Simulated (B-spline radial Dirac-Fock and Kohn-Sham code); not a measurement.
**Ionisation of each subshell: Np³⁺**

System: Np³⁺, configuration 1s2 2s2 2p6 3s2 3p6 3d10 4s2 4p6 4d10 4f14 5s2 5p6 5d10 5f4 6s2 6p6; nuclear rms radius 5.7436 fm (A = 237).

These are calculated numbers from a radial atomic solver; the model is Dirac-Fock (average of configuration) total-energy differences with a finite nucleus, the Breit interaction including its frequency dependence, and self-energy and vacuum-polarisation corrections. Correlation and solid-state effects are left out. Energies are counted from the vacuum level.

All terms are in eV, carry their sign (relaxation lowers the binding energy) and add up to the binding energy; ⟨r⟩ is the mean radius of the orbital in the initial state.

```
subshell  −ε (Koopmans)  relaxation    Breit      QED  binding energy  ⟨r⟩ (bohr)
       K       119564.5     -105.39  -498.36  -266.10        118694.7       0.013
      L1        22633.1      -63.09   -62.11   -44.31         22463.6       0.056
      L2        21806.8      -68.98  -102.81    -3.67         21631.3       0.045
      L3        17763.3      -62.70   -54.45    -5.82         17640.3       0.055
      M1         5837.4      -35.77   -12.29   -10.43          5778.9       0.145
      M2         5462.3      -37.40   -20.78    -1.17          5402.9       0.136
      M3         4518.5      -33.93   -10.23    -1.56          4472.8       0.154
      M4         3928.9      -37.68    -9.04     0.73          3882.9       0.133
      M5         3739.9      -36.55    -5.94     0.26          3697.7       0.139
      N1         1561.1      -16.62    -2.80    -2.77          1538.9       0.314
      N2         1390.4      -16.79    -4.86    -0.24          1368.5       0.313
      N3         1139.8      -14.97    -2.02    -0.36          1122.5       0.348
      N4          867.2      -15.27    -1.48     0.22           850.7       0.345
      N5          821.0      -14.73    -0.74     0.11           805.6       0.355
      N6          461.6      -15.58     0.02     0.20           446.2       0.344
      N7          449.6      -15.29     0.35     0.16           434.8       0.349
      O1          381.7       -6.61    -0.60    -0.68           373.8       0.658
      O2          312.5       -6.31    -1.02    -0.03           305.1       0.684
      O3          252.7       -5.40    -0.34    -0.06           246.9       0.759
      O4          147.9       -4.61    -0.15     0.06           143.2       0.849
      O5          138.7       -4.35    -0.01     0.04           134.4       0.877
    O6,7          32.96       -1.95     0.10     0.03           31.13       1.345
      P1          82.93       -1.23    -0.11    -0.14           81.45       1.458
      P2          60.36       -1.05    -0.17     0.00           59.14       1.602
      P3          49.56       -0.72    -0.05    -0.01           48.79       1.811
```

For the deepest level, K (1s), the Breit terms make up -0.420 % of the binding energy, QED -0.224 % and orbital relaxation -0.089 %.

Going to the tabulated ground configuration of the next ion removes an electron from O6,7 (5f), computed at 31.13 eV. NIST lists 33.8 ± 0.4 eV as the ionisation energy of this species (semi-empirical), +2.67 eV from the computed value. Where a p, d or f shell is open in either ion the computed value averages over both j values and all terms, while the table refers to the lowest levels; that difference holds spin-orbit splitting (largest in heavy or highly charged ions), term energies where several electrons share open shells, and correlation, and it can reach 10 % or more.
